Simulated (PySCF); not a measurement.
## C4H3BrS: core ionisation energies

3-bromothiophene, C4H3BrS.
Bonds: Br1–C2, C2–C3 (aromatic), C3–C4 (aromatic), C4–S5 (aromatic), S5–C6 (aromatic), C2–C6 (aromatic). Hydrogens: H7 on C3; H8 on C4; H9 on C6.

The calculation used delta-SCF UKS SCAN, pcX-2 on the ionised atom, pcseg-1 elsewhere, spin-free X2C (PySCF). Binding energies are ΔSCF values: E(core-ionised, relaxed orbitals) − E(ground state) at a fixed geometry, referred to the vacuum level.

Give the core binding energies atom by atom.

```json
{"atom(s)": "C2", "environment": "aromatic C–Br carbon", "level": "C 1s", "binding energy (eV)": "291.58", "above the level's lowest (eV)": "+0.89", "count": "1"}
{"atom(s)": "C3", "environment": "aromatic CH carbon", "level": "C 1s", "binding energy (eV)": "290.69", "above the level's lowest (eV)": "0.00", "count": "1"}
{"atom(s)": "C4", "environment": "aromatic CH next to a ring sulfur", "level": "C 1s", "binding energy (eV)": "291.00", "above the level's lowest (eV)": "+0.31", "count": "1"}
{"atom(s)": "S5", "environment": "thiophene-type sulfur", "level": "S 1s", "binding energy (eV)": "2478.21", "above the level's lowest (eV)": "0.00", "count": "1"}
{"atom(s)": "C6", "environment": "aromatic CH next to a ring sulfur", "level": "C 1s", "binding energy (eV)": "290.86", "above the level's lowest (eV)": "+0.17", "count": "1"}
```

Lowest listed C 1s: C3, bonded to 2 C (aromatic in the SMILES) and H. Highest, 0.89 eV above it: C2, bonded to Br and 2 C (aromatic in the SMILES).

Which photon wavelength matches the C 1s of C6 threshold?

λ = hc/E = 12398.42 eV Å / 290.86 eV = 42.627 Å.

What is the C 1s shift of C6 against C4?

290.86 − 291.00 = -0.14 eV, or -14 kJ/mol.

Not every level is listed. No level of bromine is listed. Geometry: PBE0-D3(BJ)/def2-SVP; no solvent, vibrations or thermal averaging.

Time and hardware: the PySCF run behind this (9 atoms in its input) needed 50 s (wall time) on one thread (processor not recorded).
